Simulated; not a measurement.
Species: At2.3+. Configuration: [Hg] 6p(1/2: 2, 3/2: 0.7) (fractional occupations, a model configuration).

All-electron calculation, Dirac Kohn-Sham, LDA (Slater exchange, Perdew-Wang correlation), spin-unpolarised, spherical densities, finite nucleus; Fermi nuclear charge, rms radius 5.5391 fm. Program: a radial shooting solver on a logarithmic mesh with Libxc functionals.

Energy parts (eV):
| part | energy |
|---|---|
| total | -623311.84 |
| kinetic | 734636.47 |
| electron-nucleus | -1583498.53 |
| Hartree | 236510.54 |
| exchange-correlation | -10960.32 |

Orbitals (lengths in bohr, moments of r in powers of bohr; <r^-3> diverges for s and p1/2):
| orbital | occ. | eigenvalue (eV) | <r^-3> | small-component weight |
|---|---|---|---|---|
| 1s1/2 | 2 | -95619.75 | - | 1.06e-01 |
| 2s1/2 | 2 | -17339.36 | - | 2.46e-02 |
| 2p1/2 | 2 | -16689.93 | - | 2.47e-02 |
| 2p3/2 | 4 | -14092.95 | 26550 | 2.15e-02 |
| 3s1/2 | 2 | -4245.971 | - | 8.33e-03 |
| 3p1/2 | 2 | -3948.847 | - | 8.29e-03 |
| 3p3/2 | 4 | -3363.543 | 6363 | 7.35e-03 |
| 3d3/2 | 4 | -2874.371 | 1123 | 7.24e-03 |
| 3d5/2 | 6 | -2751.170 | 901.2 | 7.00e-03 |
| 4s1/2 | 2 | -1015.476 | - | 2.92e-03 |
| 4p1/2 | 2 | -884.7216 | - | 2.83e-03 |
| 4p3/2 | 4 | -738.2892 | 1600 | 2.46e-03 |
| 4d3/2 | 4 | -524.9498 | 259.2 | 2.26e-03 |
| 4d5/2 | 6 | -497.6329 | 202.9 | 2.17e-03 |
| 4f5/2 | 6 | -219.2962 | 46.56 | 1.81e-03 |
| 4f7/2 | 8 | -212.7961 | 43.97 | 1.78e-03 |
| 5s1/2 | 2 | -207.3498 | - | 8.41e-04 |
| 5p1/2 | 2 | -160.3885 | - | 7.53e-04 |
| 5p3/2 | 4 | -130.2889 | 325.3 | 6.34e-04 |
| 5d3/2 | 4 | -63.3137 | 38.46 | 4.45e-04 |
| 5d5/2 | 6 | -59.3505 | 29.47 | 4.19e-04 |
| 6s1/2 | 2 | -39.7958 | - | 1.65e-04 |
| 6p1/2 | 2 | -28.4615 | - | 1.23e-04 |
| 6p3/2 | 0.7 | -24.5590 | 41.70 | 1.00e-04 |

The highest occupied level is 6p3/2 at -24.559 eV. The electron density at the nucleus is 3.489e+06 e/bohr^3.

Timing: the run behind this needed 0.14 s (wall time) on one thread (processor not recorded).
